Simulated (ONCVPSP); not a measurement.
## How hard is this Mn (Z = 25) ONCV potential?

manganese (Mn), optimised norm-conserving Vanderbilt (ONCV), made with ONCVPSP 4.0.1 (PBEsol, scalar-relativistic). Core [Ne], reference 3s2 3p6 3d5 4s1.75 4p0.25. Waves: 3s+4s: rc 1.60 bohr, ncon 3, nbas 6, qcut 5.8 1/bohr, 2 projectors; 3p+4p: rc 1.45 bohr, ncon 3, nbas 7, qcut 8.9 1/bohr, 2 projectors; 3d: rc 1.95 bohr, ncon 4, nbas 8, qcut 9.8 1/bohr, 1 projector. Local part: polynomial inside 1.40 bohr (lpopt 5, dvloc0 3 Ha). Core correction: polynomial model core, fcfact 0.35.

For each optimised wave give the share of its norm inside rc, the residual kinetic energy above qcut (Ha) and the cutoffs (Ha) for errors of 10, 1, 0.1 and 0.01 mHa per electron.

| wave | norm inside rc | residual KE | 10 mHa | 1 mHa | 0.1 mHa | 0.01 mHa |
| --- | --- | --- | --- | --- | --- | --- |
| 3s | 0.975 | 3.3e-06 | 8.7 | 11.4 | 13.6 | 15.9 |
| 4s | 0.068 | 3.3e-05 | 6.2 | 8.8 | 11.4 | 41.0 |
| 3p | 0.917 | 1.0e-06 | 21.9 | 27.6 | 32.4 | 36.0 |
| 4p | 0.018 | 9.6e-08 | 13.1 | 20.4 | 26.6 | 31.9 |
| 3d | 0.866 | 4.0e-08 | 26.1 | 31.6 | 36.2 | 39.8 |

The occupied waves need 32 Ha and 36 Ha for 1 and 0.1 mHa. 1 of 4 tests not solved or not reliable.

Time and hardware: the ONCVPSP run behind this took 2.8 s on one thread (processor not recorded).
